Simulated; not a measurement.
CH$_{6}$O$_{2}$Si$_{2}$ (`[SiH3]C1O[SiH2]O1`), relaxed with RKS PBE-D4/def2-SVP from a rough embedded geometry. The force threshold is 0.03 eV/Å; the program also tests the step.

The species carries charge 0 and has multiplicity 1.

Start:

```xyz
11

Si    0.950   -1.588   -0.191
C     0.263    0.187   -0.406
O     0.289    1.006    0.811
Si   -1.275    1.598    0.478
O    -1.206    0.245   -0.526
H     2.470   -1.543    0.129
H     0.795   -2.412   -1.380
H     0.335   -2.260    0.998
H     0.810    0.674   -1.288
H    -1.287    2.818   -0.249
H    -2.145    1.274    1.625
```

Problem. By how much does the energy fall, and how many steps does the optimiser take? (An estimate is asked.)

Solution. Computed: 61.15 kJ/mol, in 6 steps.

Problem. Which bonds change most? (Estimate.)

Solution. Computed: Si4–H10 from 1.420 to 1.503 Å; Si1–H6 from 1.554 to 1.504 Å; Si1–H7 from 1.455 to 1.503 Å.

Problem. Give the relaxed structure. (Estimate.)

Solution. The calculation gave: 
```xyz
11

Si    0.896   -1.537   -0.089
C     0.381    0.257   -0.573
O     0.511    1.156    0.561
Si   -1.178    1.407    0.478
O    -1.045    0.329   -0.842
H     2.353   -1.567    0.284
H     0.657   -2.467   -1.246
H     0.051   -1.941    1.086
H     0.954    0.659   -1.444
H    -1.612    2.804    0.135
H    -1.967    0.901    1.651
```
